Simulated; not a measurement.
Removal energies from the neptunium ion Np4+, [Rn] 5f3, by Delta-SCF beside the eigenvalue of the level emptied. All-electron calculation, scalar-relativistic Kohn-Sham, BLYP, spin-polarised, spherical densities, finite nucleus; Fermi nuclear charge, rms radius of each element as measured or else 0.836 A^(1/3) + 0.57 fm. Program: a radial shooting solver on a logarithmic mesh with Libxc functionals. Open shells are filled with parallel spins first.

| removed from | final configuration | Delta-SCF (eV) | -eigenvalue (eV) |
|---|---|---|---|
| 5f | [Rn] 5f2 | 49.760 | 42.042 |
| 6p | [Hg] 5f3 6p5 | 64.602 | 58.588 |
| 6s | [Xe] 4f14 5d10 5f3 6s1 6p6 | 92.575 | 85.688 |
| 5d | [Xe] 4f14 5d9 5f3 6s2 6p6 | 151.73 | 142.30 |

Cost: 5 timed runs behind this took 0.35 to 0.52 s of wall time each (median 0.36 s), on one thread (processor not recorded).
